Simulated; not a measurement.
Reaction (hydrogenolysis of the Si–Cl bond): `[OH][GeH2][CH2][SiH](O)Cl` + H₂ → `O[SiH2][CH2][GeH2][OH]` + HCl

Isolated molecules relaxed with PBE0-D4/def2-TZVP; ΔE leaves out vibrations. CCSD(T)/CBS adds triple-zeta CCSD(T) − MP2 to the extrapolated MP2 energy (def2 sets, frozen cores). This one scheme is used for every species. For Ge outer-core shells are correlated without core-valence functions, which leaves a few kJ/mol of doubt a bond. Scalar relativity is left out up to krypton. One conformer a species, not always the lowest.

| species | MP2/def2-TZVPP energy (Eh) |
| --- | --- |
| `[OH][GeH2][CH2][SiH](O)Cl` | -3016.95931 |
| H₂ | -1.16460 |
| `O[SiH2][CH2][GeH2][OH]` | -2557.78410 |
| HCl | -460.30264 |

(1) Work out ΔE.

Largest T1 diagnostic among the species: 0.011.

Results:

(1) ΔE = (-2557.78410) + (-460.30264) − (-3016.95931) − (-1.16460) = 0.03717 Eh = +23.3 kcal/mol. CCSD(T)/CBS gives +22.3 kcal/mol.

The D4 term adds +2.1 kcal/mol with B3LYP and +1.1 kcal/mol with PBE0; it sums over pairs of atoms, weighted by their polarisabilities, and B3LYP, whose exchange is more repulsive, gets the larger term. In def2-TZVPP, CCSD(T) changes the Hartree–Fock value by +2.7 kcal/mol (the triples alone add +1.0 kcal/mol) and MP2 changes it by +5.0 kcal/mol.

B3LYP here is the variant with VWN-RPA as its local correlation; programs differ in this.

Wall times of runs on species here (2 to 13 atoms): PBE0-D4/def2-TZVP vibrational analysis (2 runs), 0.15 to 1.5 s each on 2 threads; PBE0-D4/def2-TZVP relaxation (4 runs), 0.15 to 74 s each on 2 threads, plus one NVIDIA H100 GPU for 2 of the runs. The processor was AMD EPYC 7R13 (where recorded). Some hosts and some GPUs were shared with other jobs. The program was a development build.
